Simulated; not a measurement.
Neutral copernicium, configuration [Rn] 5f14 6d10 7s2 (a chosen configuration; the ground configuration is not known). Calculated with a radial shooting solver on a logarithmic mesh with Libxc functionals: Dirac Kohn-Sham, exchange-only B88, spin-unpolarised, spherical densities, point nucleus.

Spin-orbit splittings of the eigenvalues, e(l+1/2) - e(l-1/2), with zeta = 2 splitting/(2l+1) and mean radii in bohr:

| shell | occ. | splitting (eV) | zeta (eV) | <r> j=l-1/2 | <r> j=l+1/2 |
|---|---|---|---|---|---|
| 2p | 6 | 10910 | 7274 | 0.03114 | 0.04462 |
| 3p | 6 | 2639 | 1759 | 0.09848 | 0.1225 |
| 3d | 10 | 447.4 | 179.0 | 0.1044 | 0.1109 |
| 4p | 6 | 751.3 | 500.9 | 0.2243 | 0.2682 |
| 4d | 10 | 120.4 | 48.14 | 0.2596 | 0.2711 |
| 4f | 14 | 35.38 | 10.11 | 0.2504 | 0.2558 |
| 5p | 6 | 214.8 | 143.2 | 0.4604 | 0.5468 |
| 5d | 10 | 30.15 | 12.06 | 0.5785 | 0.6042 |
| 5f | 14 | 6.307 | 1.802 | 0.7036 | 0.7207 |
| 6p | 6 | 44.18 | 29.45 | 0.9928 | 1.233 |
| 6d | 10 | 3.145 | 1.258 | 1.675 | 1.844 |

Timing: the calculation behind this took 0.22 s of wall time on one thread of Arm Neoverse V2. The host was shared with other jobs.
